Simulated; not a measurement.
Values are calculated unless marked as measured or tabulated.
Correlation energies from several functionals, in hartree. Species: Ho37+ [Ar] 3d10 4s2; Si12+ [He]; Tl70+ [Ne] 3s1; Tl3+ [Xe] 4f14 5d10; Te34+ [Ar]. Level of theory: non-relativistic Kohn-Sham, exchange-only B88, spin-polarised, spherical densities, point nucleus (a radial shooting solver on a logarithmic mesh with Libxc functionals). Every spin shell is full or empty, so the densities are truly spherical. Functionals are evaluated on that one density, not self-consistently.

functional    Ho37+      Si12+     Tl70+     Tl3+     Te34+
PW92        -3.6817   -0.22140   -1.5328  -8.3059   -2.1407
PZ          -3.6923   -0.22166   -1.5384  -8.3127   -2.1456
Chachiyo    -3.6557   -0.21923   -1.5252  -8.2171   -2.1237
PBE         -1.7043  -0.048012  -0.46731  -4.8921  -0.87989
PBEsol      -1.9668  -0.062385  -0.56505  -5.4684   -1.0327
LYP         -1.6856  -0.050192  -0.56738  -4.3061  -0.93087
P86         -2.1531   -0.10865   -1.0009  -5.4867   -1.2297
AM05        -3.4178   -0.19296   -1.3894  -7.8338   -1.9593
OP (B88)    -1.6510  -0.078965  -0.54299  -4.2385  -0.93711
revTPSS     -1.7215  -0.050937  -0.47466  -4.9274  -0.89480
SCAN        -1.7248  -0.044574  -0.47716  -4.9028  -0.88046
r2SCAN      -1.7348  -0.044574  -0.48221  -4.9166  -0.88883

Cost: 5 timed runs behind this took 0.05 to 0.28 s of wall time each (median 0.11 s), on one thread (processor not recorded).
